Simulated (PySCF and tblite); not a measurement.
Electronic barriers of bond rotations, on GFN2-xTB stationary points: by GFN2-xTB itself (tblite) and by PBE0/pcSseg-1 + D3(BJ) single points (PySCF). Paths on which the two differ by 5 kcal/mol or more were left out, since the structures then suit only one of them.

```csv
molecule,motion,GFN2-xTB (kcal/mol),DFT (kcal/mol)
[H]/[N:6]=[C:4](\[C:2](=[CH2:1])[Cl:3])[CH3:5],"rotation about the C2–C4 bond (torsion C1–C2–C4–C5 from 0° to 153°, rising)",2.1,4.5
[CH3:1][CH2:2][N:3]([CH3:4])[C:5]([CH3:6])=[Se:7],"rotation about the C2–N3 bond (torsion C1–C2–N3–C4 from -84° to 84°, rising)",3.1,3.3
[O:1]=[CH:2][c:3]1[cH:4][cH:5][se:6][n:7]1,"rotation about the C3–C2 bond (torsion C4–C3–C2–O1 from 0° to 180°, rising)",6.1,10.0
[CH2:1]=[CH:2][N:3]([CH3:4])[CH:5]=[Se:6],"rotation about the C2–N3 bond (torsion C1–C2–N3–C4 from 0° to 165°, rising)",7.1,7.5
[CH3:1]/[C:2]([OH:3])=[CH:4]\[CH:5]=[O:6],"rotation about the C4–C5 bond (torsion C2–C4–C5–O6 from 0° to 179°, rising)",9.7,13.1
[CH3:1][N:2]([CH3:3])/[CH:4]=[CH:5]\[CH:6]=[O:7],"rotation about the C4–C5 bond (torsion N2–C4–C5–C6 from 0° to 178°, rising)",34.9,?
[CH3:1][NH:2]/[C:3]([CH3:4])=[CH:5]/[C:6]([CH3:7])=[O:8],"rotation about the C3–C5 bond (torsion N2–C3–C5–C6 from 179° to 351°, rising)",36.4,35.6
```

**Question.** Fit a straight line to the complete rows and predict the DFT barrier of CN(C)/C=C\C=O.

**Answer.** DFT = 2.44 + 0.9203·GFN2 (6 points, rms 1.5 kcal/mol, correlation 0.991). At 34.9 this gives 34.6 kcal/mol; the calculation itself gave 35.7 kcal/mol, so the fit is off by 1.1.

For scale, the study of CN(C)/C=C\C=O took 59 s on 1 thread of Arm Neoverse V2, on a host shared with other jobs (rough), peak memory 0.86 GiB, launched as `OMP_NUM_THREADS=1 python ens_run.py task.json out`.
